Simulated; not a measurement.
Reactions of C$_{2}$H$_{9}$NSSi, SMILES `NCC([SiH3])S`.

Program: an electronic-structure code. Geometries: PBE0-D4/def2-TZVP. ΔE: electronic, gas phase. CCSD(T)/CBS adds triple-zeta CCSD(T) − MP2 to the extrapolated MP2 energy (def2 sets, frozen cores). This one scheme is used for every species. def2 core potentials past Kr. For Sn outer-core shells are correlated without core-valence functions, which leaves a few kJ/mol of doubt a bond. One conformer a species, not always the lowest.

Order these by ΔE at CCSD(T)/CBS, lowest first. (An estimate is asked.)
A. `NCC([SiH3])S` + `N=C(O)F` → `O/C(F)=N/[SiH3]` + `NCCS`
B. `NCC([SiH3])S` + `[NH2][SnH]([OH])[F]` → `[NH2][SnH]([F])[O][SiH3]` + `NCCS`
C. `NCC([SiH3])S` + `C=C([SiH3])S` → `C=C(S)[SiH2][SiH3]` + `NCCS`
D. `NCC([SiH3])S` + `OB(F)F` → `FB(F)O[SiH3]` + `NCCS`
E. `NCC([SiH3])S` + `CBS` → `CBSCN` + `[SiH3]CS`
F. `NCC([SiH3])S` + CH₃SH → `CSC([SiH3])S` + CH₃NH₂

B (-1.11 eV), D (-0.93 eV), A (-0.54 eV), C (-0.07 eV), E (+0.08 eV), F (+0.19 eV).

Largest T1 diagnostic: 0.014, for `[NH2][SnH]([OH])[F]`.

Wall times of runs on species here: PBE0-D4/def2-TZVP vibrational analysis (12 runs), 7.5 s to 4.2 min each. They ran on 2 to 4 threads of various AMD EPYC, Arm Neoverse and Intel Xeon processors (where recorded). Some shared hosts; development build.
